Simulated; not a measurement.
Values are calculated unless marked as measured or tabulated.
Q: Isoelectronic series with 66 electrons, each ion in its NIST ground configuration. Code: a radial shooting solver on a logarithmic mesh with Libxc functionals. Model: scalar-relativistic Kohn-Sham, LDA (Slater exchange, Perdew-Wang correlation), spin-polarised, spherical densities, finite nucleus; open shells are filled with parallel spins first (spin-orbit coupling, left out, can overturn this in heavy ions); Fermi nuclear charge, rms radius of each element as measured or else 0.836 A^(1/3) + 0.57 fm. Total energies (hartree) and mean radii <r> (bohr):

| ion | configuration | E (hartree) | 5p down | 5p up | 4f down | 4f up |
|---|---|---|---|---|---|---|
| Pt12+ | [Kr] 4d10 4f14 5s2 5p4 | -18355.8507 | 0.9921 | 0.9919 | 0.5012 | 0.5030 |
| Bi17+ | [Kr] 4d10 4f14 5s2 5p4 | -21413.1549 | 0.8510 | 0.8511 | 0.4286 | 0.4296 |
| Ra22+ | [Kr] 4d10 4f14 5s2 5p4 | -24766.4714 | 0.7470 | 0.7472 | 0.3769 | 0.3775 |
| Np27+ | [Kr] 4d10 4f14 5s2 5p4 | -28435.0329 | 0.6664 | 0.6666 | 0.3375 | 0.3379 |
| Lr37+ | [Kr] 4d10 4f14 5s2 5p4 | -36812.4470 | 0.5483 | 0.5485 | 0.2804 | 0.2807 |

Estimate the row of Cf32+ ([Kr] 4d10 4f14 5s2 5p4).

A: E (hartree) -32440.8671; 5p down 0.6017; 5p up 0.6019; 4f down 0.3061; 4f up 0.3064.

Cost: 6 timed runs behind this took 0.32 to 0.34 s of wall time each (median 0.33 s), on one thread (processor not recorded).
